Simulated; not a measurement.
Reaction (redistribution): `[NH2][GaH][O][SiH2]O` + `O=C[SiH2][SiH2]F` → `[NH2][GaH][SiH2]C=O` + `O[SiH2]O[SiH2]F`

Isolated molecules relaxed with PBE0-D4/def2-TZVP; ΔE leaves out vibrations. CBS: MP2 limit from def2 TZ/QZ plus the TZ coupled-cluster correction, frozen cores. Functionals use def2-TZVPP. B3LYP here is the variant with VWN-RPA as its local correlation; programs differ in this. For Ga outer-core shells are correlated without core-valence functions, which leaves a few kJ/mol of doubt a bond. Scalar relativity is left out up to krypton. One conformer a species, not always the lowest.

```
             level  ΔE (kcal/mol)  difference from CCSD(T)/CBS
            PBE-D4          -17.0                          1.0
         r2SCAN-D4          -18.4                         -0.4
           PBE0-D4          -17.4                          0.6
          B3LYP-D4          -18.1                         -0.1
           ωB97X-V          -16.1                          1.9
           ωB97M-V          -18.0                          0.0
            B2PLYP          -18.4                         -0.4
               PBE          -17.8                          0.2
              PBE0          -18.0                          0.0
     HF/def2-TZVPP          -19.2                         -1.2
SCS-MP2/def2-TZVPP          -17.2                          0.8
   CCSD/def2-TZVPP          -17.4                          0.6
     HF/def2-QZVPP          -19.6                         -1.6
SCS-MP2/def2-QZVPP          -17.9                          0.1
     MP2/CBS(def2)          -18.4                         -0.4
    CCSD/CBS(def2)          -18.4                         -0.4
       CCSD(T)/CBS          -18.0                            0
```

Largest T1 diagnostic among the species: 0.016.

The D4 term adds +1.2 kcal/mol with B3LYP and +0.6 kcal/mol with PBE0; it sums over pairs of atoms, weighted by their polarisabilities, and B3LYP, whose exchange is more repulsive, gets the larger term. In def2-TZVPP, CCSD(T) changes the Hartree–Fock value by +2.2 kcal/mol (the triples alone add +0.4 kcal/mol) and MP2 changes it by +1.8 kcal/mol.

CCSD(T)/CBS has its own doubt, a few kJ/mol and more with outer-core shells, so smaller differences from it don't rank the levels.

Wall times of runs on species here (10 to 11 atoms): PBE-D4/def2-TZVPP single point (4 runs), 2.3 to 2.8 s each; r2SCAN-D4/def2-TZVPP single point (4 runs), 4.6 to 6 s each; B97M-V/def2-TZVPP single point, 8 s; wB97M-V/def2-TZVPP single point (4 runs), 11 to 16 s each; PBE0-D4/def2-TZVP relaxation (4 runs), 33 s to 2.9 min each; CCSD(T)/def2-TZVPP single point (4 runs), 2.3 to 5.2 min each. They ran on 4 threads of Arm Neoverse V1 or Arm Neoverse V2. The hosts were shared with other jobs. The program was a development build.
